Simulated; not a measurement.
Species: the einsteinium ion Es2+. Configuration: [Rn] 5f8.5 7s2 7p0.5 (fractional occupations, a model configuration). Method: scalar-relativistic Kohn-Sham, r2SCAN, spin-unpolarised, spherical densities, finite nucleus; meta-GGA in the generalised Kohn-Sham scheme; Fermi nuclear charge, rms radius 5.85 fm (estimated from 0.836 A^(1/3) + 0.57 fm); computed with a radial shooting solver on a logarithmic mesh with Libxc functionals.

Radial electron density D(r) = 4 pi r^2 rho(r):

```
   r/bohr * D(r) (the largest magnitude, 199, reaches the edge; | marks zero)
 0.002915 |                          *
 0.004015 |                                 *
 0.005529 |                                      *
 0.007614 |                                        *
   0.0104 |                                     *
  0.01432 |                                  *
  0.01973 |                                     *
  0.02717 |                                               *
  0.03741 |                                                      *
  0.05152 |                                                *
  0.07095 |                                           *
  0.09693 |                                                   *
   0.1335 |                                              *
   0.1838 |                                 *
   0.2531 |                                       *
   0.3486 |                           *
   0.4801 |              *
   0.6559 |            *
   0.9032 |       *
    1.244 |   *
    1.713 | *
    2.359 |*
    3.249 *
    4.438 *
    6.112 *
    8.417 *
```

D(r) has 4 maxima, at r = 0.00732, 0.0380, 0.108, 0.259 bohr, and minima at 0.0153, 0.0671, 0.187 bohr, inside which lie 1.81, 10.74, 30.21 electrons.

Run time: the run behind this took 0.17 s (wall time) on one thread (processor not recorded).
